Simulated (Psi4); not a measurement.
I3Pb (SMILES [I][Pb-]([I])[I]), charge -1, singlet, at a GFN2-xTB geometry (such geometries of metal compounds can be far from the true shape) (core potentials on I, Pb) (a gas-phase anion, which may not be bound at this level), with bond 4-1 at 2.0 times its length.

Psi4 was given this input:
```
memory 2 GB

molecule mol {
-1 1
  Pb   -0.008011   -0.009412    0.810548
  I     0.428983   -2.525290   -0.443200
  I     1.982873    1.637600   -0.379501
  I    -4.790912    1.813917   -1.673255
}

set basis def2-svp
set reference rks

energy('b3lyp')
print_variables()
```

Q: What does this run give for the nuclear repulsion energy, total energy, number of basis functions?

A: 
The nuclear repulsion energy comes out as 426.0889 Eh, the total energy is -1086.5452 Eh and the number of basis functions comes out as 104.

A gas-phase anion may not be bound at this level; its values then depend on the basis.
